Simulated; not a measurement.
All-electron atom: Th LVII in [Ar] 3d10 4s2 4p4 (the NIST ground configuration). Method: non-relativistic Kohn-Sham, LDA (Slater exchange, Perdew-Wang correlation), spin-unpolarised, spherical densities, point nucleus; relativity is left out, which matters for an element this heavy; computed with a radial shooting solver on a logarithmic mesh with Libxc functionals.

Normalised radial functions P(r) = r R(r), r in bohr:

| r | 4p |
|---|---|
| 0.001351 | 0.0077 |
| 0.001535 | 0.0099 |
| 0.001745 | 0.0127 |
| 0.001983 | 0.0162 |
| 0.002254 | 0.0206 |
| 0.002541 | 0.0259 |
| 0.002888 | 0.0329 |
| 0.003283 | 0.0418 |
| 0.003731 | 0.0529 |
| 0.00424 | 0.0667 |
| 0.004819 | 0.0839 |
| 0.005477 | 0.1051 |
| 0.006225 | 0.1312 |
| 0.007019 | 0.1608 |
| 0.007978 | 0.1987 |
| 0.009067 | 0.2439 |
| 0.01031 | 0.2972 |
| 0.01171 | 0.3592 |
| 0.01331 | 0.4298 |
| 0.01513 | 0.5085 |
| 0.0172 | 0.5937 |
| 0.01939 | 0.6768 |
| 0.02204 | 0.7644 |
| 0.02504 | 0.8444 |
| 0.02846 | 0.9077 |
| 0.03235 | 0.9428 |
| 0.03677 | 0.9367 |
| 0.04179 | 0.8755 |
| 0.0475 | 0.7465 |
| 0.05355 | 0.5566 |
| 0.06086 | 0.2800 |
| 0.06917 | -0.0620 |
| 0.07862 | -0.4429 |
| 0.08936 | -0.8191 |
| 0.1016 | -1.1316 |
| 0.1154 | -1.3136 |
| 0.1312 | -1.3033 |
| 0.1479 | -1.0829 |
| 0.1681 | -0.6220 |
| 0.1911 | 0.0234 |
| 0.2172 | 0.7516 |
| 0.2468 | 1.4262 |
| 0.2805 | 1.9102 |
| 0.3188 | 2.1086 |
| 0.3624 | 2.0028 |
| 0.4086 | 1.6842 |
| 0.4643 | 1.2259 |
| 0.5278 | 0.7731 |
| 0.5998 | 0.4178 |
| 0.6817 | 0.1906 |
| 0.7748 | 0.0721 |
| 0.8806 | 0.0221 |
| 1.001 | 0.0053 |
| 1.128 | 0.0011 |
| 1.283 | 0.0002 |
| 1.458 | 0.0000 |
| 1.657 | 0.0000 |

4p: eigenvalue -3421.6 eV, 2 radial nodes at r = 0.0677, 0.190 bohr, <r> = 0.326 bohr, 90 % of the charge inside 0.463 bohr.

Run time: the run behind this needed 0.08 s on one thread (processor not recorded).
